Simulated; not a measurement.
Cu(PMe3)(SMe) (C₄H₁₂CuPS), relaxed as a singlet with RKS r2SCAN-D4/def2-SVP, starting from the GFN2-xTB geometry. Force threshold 0.02 eV/Å.

The relaxation made no stability test and no search for a lower SCF solution. No other spin state of charge 0 was run.

Start:

Cartesian coordinates in Å:
```
C 2.0090 1.3855 -0.9347
C -0.3447 0.3520 -2.1369
C -0.5411 2.0835 0.1018
C -1.2140 -3.2039 2.4873
Cu 0.4714 -1.1073 0.8666
P 0.4034 0.6263 -0.4862
S 0.5578 -2.8342 2.2223
H 1.8614 2.2342 -1.6020
H 2.6323 0.6387 -1.4241
H 2.5141 1.7157 -0.0279
H 0.2167 -0.4216 -2.6591
H -1.3708 0.0091 -2.0127
H -0.3346 1.2704 -2.7237
H -1.5733 1.7897 0.2874
H -0.1085 2.4341 1.0380
H -0.5158 2.8852 -0.6359
H -1.7099 -2.3475 2.9389
H -1.2664 -4.0551 3.1604
H -1.6871 -3.4549 1.5404
```

(1) Estimate the energy that the relaxation releases and the steps that it takes.

(2) Does the start keep its bonding?

(3) Predict the relaxed structure.

## Answers

(1) 1.8 kcal/mol, in 4 steps; 19 s on 4 threads of Arm Neoverse V1 on a shared host. No frequencies were taken in this run, so the end may be a saddle point.

(2) By distances, no bond broke or formed. The bond that changes most is Cu5–S7, from 2.20 to 2.14 Å (atoms count from 1).

(3) 
```xyz
19

C     2.0212    1.3612   -0.9137
C    -0.3580    0.3233   -2.1341
C    -0.5561    2.0712    0.1281
C    -1.1815   -3.1453    2.4423
Cu    0.4698   -1.0767    0.8436
P     0.3950    0.6239   -0.4855
S     0.5945   -2.7590    2.1645
H     1.9047    2.2233   -1.5906
H     2.6522    0.6013   -1.3989
H     2.5297    1.6874    0.0060
H     0.2062   -0.4650   -2.6548
H    -1.3920   -0.0307   -2.0048
H    -0.3614    1.2375   -2.7503
H    -1.5957    1.7688    0.3251
H    -0.1198    2.4192    1.0765
H    -0.5505    2.8978   -0.6014
H    -1.7212   -2.3107    2.9168
H    -1.2369   -4.0102    3.1217
H    -1.7005   -3.4172    1.5097
```
Bond lengths: 3 × C–P 1.84 Å; 1 × Cu–S 2.14 Å; 1 × Cu–P 2.16 Å; 1 × C–S 1.84 Å; 12 × C–H 1.10 Å.
